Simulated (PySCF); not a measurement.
**A ladder of Hamiltonians for Fr⁸³⁺ (francium, charge +83)**

Occupied: 1s1/2, 2s1/2. Hartree-Fock calculated with PySCF 2.14 in an uncontracted even-tempered set (18 s from 26 bohr⁻², ratio 2.3; 16 p from 31 bohr⁻², ratio 2.3), Gaussian nucleus throughout. NR is non-relativistic, sf-X2C the spin-free one-electron X2C Hamiltonian, X2C adds the bare one-electron spin-orbit term, X2C-SNSO screens it by Boettger's factors, DC is four-component Dirac-Coulomb, and the Gaunt and Breit terms are added at first order (total energies over the DC spinors, levels after relaxing the spinors in that mean field). QED terms are absent. Levels marked empty are virtual spinors of this ion.

```csv
Hamiltonian,E (hartree)
NR,-9324.4182
sf-X2C,-10557.2316
X2C,-10557.2316
X2C-SNSO,-10557.2316
DC,-10564.0378
DC+Gaunt,-10551.4547
DC+Breit,-10551.7440
```

```json
{"level (eV)": "1s1/2", "NR": "-100569.1", "sf-X2C": "-113005.8", "X2C": "-113005.8", "X2C-SNSO": "-113005.8", "DC": "-113167.2", "DC+Gaunt": "-112866.5", "DC+Breit": "-112870.2"}
{"level (eV)": "2s1/2", "NR": "-24458.7", "sf-X2C": "-28309.2", "X2C": "-28309.2", "X2C-SNSO": "-28309.2", "DC": "-28330.8", "DC+Gaunt": "-28292.9", "DC+Breit": "-28296.8"}
{"level (eV)": "2p1/2 (empty)", "NR": "-23961.9", "sf-X2C": "-25323.6", "X2C": "-27693.7", "X2C-SNSO": "-27624.1", "DC": "-27651.8", "DC+Gaunt": "-27583.3", "DC+Breit": "-27591.6"}
{"level (eV)": "2p3/2 (empty)", "NR": "-23961.9", "sf-X2C": "-25323.6", "X2C": "-24470.0", "X2C-SNSO": "-24487.9", "DC": "-24492.4", "DC+Gaunt": "-24458.3", "DC+Breit": "-24466.8"}
{"level (eV)": "3s1/2 (empty)", "NR": "-10613.6", "sf-X2C": "-11909.2", "X2C": "-11909.2", "X2C-SNSO": "-11909.2", "DC": "-11915.0", "DC+Gaunt": "-11904.6", "DC+Breit": "-11906.2"}
```

How large are the two-electron picture-change error of X2C and the Breit correction in the total energy?

X2C-1e lies 6.8062 hartree above Dirac-Coulomb; Gaunt adds 12.5831 and the full Breit term 12.2938 hartree.

```tsv
interval (eV)	X2C	X2C-SNSO	DC	DC+Gaunt	DC+Breit
2p3/2 − 2p1/2	3224	3136	3159	3125	3125
```

Weight of the small component: 1s1/2 0.112, 2s1/2 0.0280, 2p1/2 0.0277, 2p3/2 0.0245, 3s1/2 0.0117.

Koopmans' value for the highest occupied level at DC+Breit: 28296.8 eV, against an ionisation energy of 28260 ± 190 eV (theoretical estimate listed by NIST; NIST Atomic Spectra Database, ionization energies); the former lacks relaxation, correlation, QED and recoil.

The whole ladder took 65 s of wall time on 1 thread of Intel(R) Xeon(R) 6975P-C (shared host), launched as `OMP_NUM_THREADS=1 python relrun2.py TASK.json OUT` (a driver that calls PySCF for each Hamiltonian).
